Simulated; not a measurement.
Input (MP2/def2-TZVP):

Input:
```yaml
crystal:
  periodic: [false, false, false]
  atoms:
    - {symbol: Ca, position_ang: [-0.00000000, -0.00000000, -0.60863799]}
    - {symbol: F, position_ang: [0.00000000, 0.00000000, 1.35252886]}
basis:
  gaussian:
    orbitals: def2-TZVP
magnetization: {spin_polarized: true, initial_magnetization: 1}
correlation: {method: mp2, electrons: outside_noble_gas}
relax: {f_tol: 0.003, max_steps: 100}
```

Output:

```
Functional definition: HF
these checks for a lower state are left out or cut short: cluster_reference
integrals: 0.02 GiB planned
622 factors; integrals over basis functions are off by at most 2.5e-4 eV
mean field: 0.14 GiB planned
mean field evaluation 1: about -21121.5554 eV, gradient 2.7e1 eV
mean field evaluation 2: about -21121.5558 eV, gradient 2.7e1 eV
mean field evaluation 4: about -21124.3148 eV, gradient 1.5e0 eV
mean field evaluation 8: about -21124.3828 eV, gradient 1.3e-1 eV
mean field -21124.38344376 eV, -776.3067729369 hartree, gradient 1.7e-6 eV, S^2 0.750275; 0 other end points of the search recorded, 0 dependent functions left out
10 core orbitals not correlated, not the lowest: weight in the atoms' cores, before any rotation towards them, 0.781 or more for the frozen orbitals, at most 0.215 for the correlated occupied ones
reference -21124.38344376 eV, -776.3067729369 hartree; 5, 4 occupied and 52, 53 virtual orbitals, 622 factors
densities: 0.13 GiB planned
second order -7.53307183 eV of doubles, -0.00000000 eV of singles
the calculation of the forces begins
relax step   1: F+E_penalty+E_count = -21131.91651559 eV  Δ(F+E_penalty+E_count) = +0.000e0 eV  max|allowed force component| = 7.712e-1 eV/Å  Δτ_max = 0.0000 Å  (36 SCF iters, accepted)
these checks for a lower state are left out or cut short: starts, cluster_reference, orbital_swaps, neighbouring_geometries, increment
integrals: 0.02 GiB planned
622 factors; integrals over basis functions are off by at most 2.7e-4 eV
mean field: 0.14 GiB planned
mean field evaluation 16: about -21124.3878 eV, gradient 6.9e-1 eV
mean field -21124.39156265 eV, -776.3070713006 hartree, gradient 6.0e-6 eV, S^2 0.750273; 0 other end points of the search recorded, 0 dependent functions left out
10 core orbitals not correlated, not the lowest: weight in the atoms' cores, before any rotation towards them, 0.784 or more for the frozen orbitals, at most 0.212 for the correlated occupied ones
reference -21124.39156265 eV, -776.3070713006 hartree; 5, 4 occupied and 52, 53 virtual orbitals, 622 factors
densities: 0.13 GiB planned
second order -7.54077000 eV of doubles, -0.00000000 eV of singles
the calculation of the forces begins
relax step   2: F+E_penalty+E_count = -21131.93233265 eV  Δ(F+E_penalty+E_count) = -1.582e-2 eV  max|allowed force component| = 2.192e-1 eV/Å  Δτ_max = 0.0162 Å  (29 SCF iters, accepted)
these checks for a lower state are left out or cut short: starts, cluster_reference, orbital_swaps, neighbouring_geometries, increment
integrals: 0.02 GiB planned
622 factors; integrals over basis functions are off by at most 2.8e-4 eV
mean field: 0.14 GiB planned
mean field -21124.38987747 eV, -776.3070093715 hartree, gradient 3.2e-6 eV, S^2 0.750272; 0 other end points of the search recorded, 0 dependent functions left out
10 core orbitals not correlated, not the lowest: weight in the atoms' cores, before any rotation towards them, 0.785 or more for the frozen orbitals, at most 0.212 for the correlated occupied ones
reference -21124.38987747 eV, -776.3070093715 hartree; 5, 4 occupied and 52, 53 virtual orbitals, 622 factors
densities: 0.13 GiB planned
second order -7.54399991 eV of doubles, -0.00000000 eV of singles
the calculation of the forces begins
relax step   3: F+E_penalty+E_count = -21131.93387738 eV  Δ(F+E_penalty+E_count) = -1.545e-3 eV  max|allowed force component| = 7.688e-3 eV/Å  Δτ_max = 0.0069 Å  (29 SCF iters, accepted)
these checks for a lower state are left out or cut short: starts, cluster_reference, orbital_swaps, neighbouring_geometries, increment
integrals: 0.02 GiB planned
622 factors; integrals over basis functions are off by at most 2.8e-4 eV
mean field: 0.14 GiB planned
mean field evaluation 32: about -21124.3894 eV, gradient 1.5e-2 eV
mean field -21124.38975919 eV, -776.3070050247 hartree, gradient 3.4e-6 eV, S^2 0.750272; 0 other end points of the search recorded, 0 dependent functions left out
10 core orbitals not correlated, not the lowest: weight in the atoms' cores, before any rotation towards them, 0.785 or more for the frozen orbitals, at most 0.212 for the correlated occupied ones
reference -21124.38975919 eV, -776.3070050247 hartree; 5, 4 occupied and 52, 53 virtual orbitals, 622 factors
densities: 0.13 GiB planned
second order -7.54412020 eV of doubles, -0.00000000 eV of singles
the calculation of the forces begins
relax step   4: F+E_penalty+E_count = -21131.93387940 eV  Δ(F+E_penalty+E_count) = -2.015e-6 eV  max|allowed force component| = 2.940e-5 eV/Å  Δτ_max = 0.0003 Å  (22 SCF iters, accepted)
these checks for a lower state are left out or cut short: cluster_reference
integrals: 0.02 GiB planned
622 factors; integrals over basis functions are off by at most 2.8e-4 eV
mean field: 0.14 GiB planned
mean field -21124.38975919 eV, -776.3070050247 hartree, gradient 3.4e-6 eV, S^2 0.750272; 1 other end points of the search recorded, 0 dependent functions left out
10 core orbitals not correlated, not the lowest: weight in the atoms' cores, before any rotation towards them, 0.785 or more for the frozen orbitals, at most 0.212 for the correlated occupied ones
reference -21124.38975919 eV, -776.3070050247 hartree; 5, 4 occupied and 52, 53 virtual orbitals, 622 factors
densities: 0.13 GiB planned
second order -7.54412020 eV of doubles, -0.00000000 eV of singles
the calculation of the forces begins
Total energy: -21131.93387940 eV, -776.5842463285 hartree
Atom 0 at     0.000000     0.000000    -0.631951 Å, force    -0.000000     0.000000    -0.000029 eV/Å
Atom 1 at    -0.000000    -0.000000     1.375842 Å, force     0.000000    -0.000000     0.000029 eV/Å
Dipole moment:    -0.000000     0.000000    -0.619305 e Å
Checks for a lower state left out: cluster_reference
```
